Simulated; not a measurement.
Lv, configuration [Rn] 5f14 6d10 7s2 7p4 (a chosen configuration; the ground configuration is not known). All-electron calculation, Dirac Kohn-Sham, PW91, spin-unpolarised, spherical densities, point nucleus; open shells fill j = l - 1/2 first. Program: a radial shooting solver on a logarithmic mesh with Libxc functionals.

Unscreened Slater integrals over Kohn-Sham orbitals (hartree). Large and small components are both included.

| integral | value |
|---|---|
| F0(7p3/2,7p3/2) | 0.26198 |
| F2(7p3/2,7p3/2) | 0.13856 |
| F0(7p3/2,7p1/2) | 0.30334 |
| G2(7p3/2,7p1/2) | 0.12477 |
| F0(7p3/2,7s1/2) | 0.31686 |
| G1(7p3/2,7s1/2) | 0.11626 |
| F0(7p3/2,6d5/2) | 0.32950 |
| F2(7p3/2,6d5/2) | 0.099637 |
| G1(7p3/2,6d5/2) | 0.037380 |
| G3(7p3/2,6d5/2) | 0.030842 |
| F0(7p1/2,7p1/2) | 0.38210 |
| F0(7p1/2,7s1/2) | 0.41448 |
| G1(7p1/2,7s1/2) | 0.27499 |
| F0(7p1/2,6d5/2) | 0.45018 |
| G3(7p1/2,6d5/2) | 0.10347 |
| F0(7s1/2,7s1/2) | 0.45874 |
| F0(7s1/2,6d5/2) | 0.51367 |
| G2(7s1/2,6d5/2) | 0.18473 |
| F0(6d5/2,6d5/2) | 0.61752 |
| F2(6d5/2,6d5/2) | 0.33090 |
| F4(6d5/2,6d5/2) | 0.22370 |

Run time: the calculation behind this took 0.26 s on one thread of Intel Xeon Platinum 8375C. The host was shared, so the time is rough.
